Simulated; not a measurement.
Reaction (cleavage of the Si–Sb bond): `C[SiH](O)[SbH2]` + `[OH][GeH2][OH]` → `C[SiH](O)[O][GeH2][OH]` + stibine

Isolated molecules relaxed with PBE0-D4/def2-TZVP; ΔE leaves out vibrations. CCSD(T)/CBS adds triple-zeta CCSD(T) − MP2 to the extrapolated MP2 energy (def2 sets, frozen cores). DFT in def2-TZVPP. B3LYP here is the variant with VWN-RPA as its local correlation; programs differ in this. Elements past krypton have def2 core potentials. For Ge, Sb outer-core shells are correlated without core-valence functions, which leaves a few kJ/mol of doubt a bond. Scalar relativity is left out up to krypton. Each species was taken in one conformer, which may not be the lowest.

`C[SiH](O)[SbH2]`:

```xyz
11

C    -0.849   -1.087    0.143
Si    0.722   -0.090    0.000
O     1.460    0.114    1.468
Sb    0.362    2.306   -0.859
H    -1.319   -1.190   -0.838
H    -0.643   -2.092    0.526
H    -1.560   -0.600    0.813
H     1.641   -0.792   -0.947
H     1.746   -0.674    1.934
H    -1.116    2.423   -0.005
H    -0.444    1.682   -2.234
```

`[OH][GeH2][OH]`:

Z-matrix (Å, degrees):
```
Ge
O 1 1.773
O 1 1.776 2 110.8
H 1 1.525 2 104.9 3 114.7
H 1 1.543 2 109.7 3 -119.9
H 2 0.959 1 113.6 3 70.1
H 3 0.959 1 113.3 2 -91.5
```

`C[SiH](O)[O][GeH2][OH]`:

```xyz
14

C    -1.033   -1.721    0.339
Si   -0.545   -0.062    0.990
O    -1.407    1.059    0.114
O     1.055    0.215    0.803
Ge    1.868    0.818   -0.659
O     0.742    0.650   -2.015
H    -0.457   -2.512    0.825
H    -2.095   -1.913    0.508
H    -0.841   -1.771   -0.736
H    -0.853    0.111    2.433
H    -1.605    1.889    0.552
H     2.222    2.291   -0.394
H     3.065   -0.083   -0.968
H    -0.117    1.028   -1.791
```

`[SbH3]`:

Z-matrix (Å, degrees):
```
Sb
H 1 1.707
H 1 1.707 2 91.4
H 1 1.707 2 91.4 3 91.4
```

```tsv
level	ΔE (kcal/mol)	difference from CCSD(T)/CBS
PBE-D4	-22.7	3.4
r2SCAN-D4	-27.2	-1.1
PBE0-D4	-24.3	1.8
B3LYP-D4	-27.4	-1.3
ωB97X-V	-27.8	-1.7
ωB97M-V	-28.2	-2.1
B2PLYP	-27.3	-1.2
PBE	-21.9	4.2
r2SCAN	-26.9	-0.8
PBE0	-23.7	2.4
B3LYP	-26.4	-0.3
HF/def2-TZVPP	-31.3	-5.2
MP2/def2-TZVPP	-27.1	-1.0
SCS-MP2/def2-TZVPP	-28.2	-2.1
CCSD/def2-TZVPP	-28.8	-2.7
CCSD(T)/def2-TZVPP	-28.4	-2.3
HF/def2-QZVPP	-31.4	-5.3
MP2/def2-QZVPP	-25.8	0.3
SCS-MP2/def2-QZVPP	-27.0	-0.9
HF/CBS(def2)	-31.5	-5.4
MP2/CBS(def2)	-24.8	1.3
CCSD/CBS(def2)	-26.6	-0.5
CCSD(T)/CBS	-26.1	0
```

Largest T1 diagnostic among the species: 0.014.

The D4 term adds −1.1 kcal/mol with B3LYP and −0.6 kcal/mol with PBE0; it sums over pairs of atoms, weighted by their polarisabilities, and B3LYP, whose exchange is more repulsive, gets the larger term. From PBE to PBE0 (25 % exact exchange), in def2-TZVPP and without D4, ΔE moves by −1.8 kcal/mol.

CCSD(T)/CBS has its own doubt, a few kJ/mol and more with outer-core shells, so smaller differences from it don't rank the levels.

Wall times of runs on species here (4 to 14 atoms): PBE0-D4/def2-TZVPP single point (4 runs), 0.35 to 3.5 s each on 2 to 4 threads, plus one NVIDIA H100 GPU for one of the runs; B3LYP-D4/def2-TZVPP single point (4 runs), 0.5 to 5.5 s each on 2 to 4 threads, plus one NVIDIA H100 GPU for one of the runs; wB97X-V/def2-TZVPP single point (4 runs), 1.1 to 9.5 s each on 2 to 4 threads, plus one NVIDIA H100 GPU for one of the runs; CCSD(T)/def2-QZVPP single point, 8.5 s on 2 threads; PBE0-D4/def2-TZVP vibrational analysis (2 runs), 3.5 to 27 s each on 2 threads; B97M-V/def2-TZVPP single point (2 runs), 2.3 to 75 s each on 2 threads. They ran on AMD EPYC 7R13 or Arm Neoverse V1 (where recorded). Some hosts and some GPUs were shared, and the program was a development build.
